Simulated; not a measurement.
Effect of the nuclear size on the thorium ion Th+, [Rn] 6d1 7s2. Calculated with a radial shooting solver on a logarithmic mesh with Libxc functionals: Dirac Kohn-Sham, relativistic LDA (MacDonald-Vosko exchange, VWN5 correlation), spin-unpolarised, spherical densities, finite nucleus; open shells fill j = l - 1/2 first; Fermi nuclear charge, rms radius 5.7848 fm. The rms radius is varied about that value; shifts are against it.

rms radius (fm),total energy shift (eV),density at nucleus (e/bohr^3),1s1/2 shift (meV),2s1/2 shift (meV),6s1/2 shift (meV),6p1/2 shift (meV),7s1/2 shift (meV),6d3/2 shift (meV),7p1/2 (empty) shift (meV)
5.1832,-58.2,5.438e+06,-22500,-3710,-10.1,1.08,-1.19,1.10,0.454
5.3336,-43.9,5.355e+06,-17000,-2800,-7.66,0.818,-0.897,0.833,0.343
5.7848,0,5.127e+06,0.000,0.000,0.000,0.000,0.000,0.000,0.000
6.0625,27.8,4.999e+06,10800,1780,4.85,-0.518,0.568,-0.528,-0.217
7.1732,145,4.565e+06,56200,9250,25.3,-2.69,2.96,-2.75,-1.13

Slopes of the eigenvalues against <r^2> in GHz/fm^2, as finite differences over the two radii next to the reference (eigenvalue slopes, not the field-shift constants of lines): 1s1/2 809000, 2s1/2 133000, 6s1/2 364, 6p1/2 -38.9, 7s1/2 42.6, 6d3/2 -39.6, 7p1/2 (empty) -16.3.

Run times: 5 timed runs behind this needed 0.22 s of wall time each, on one thread (processor not recorded).
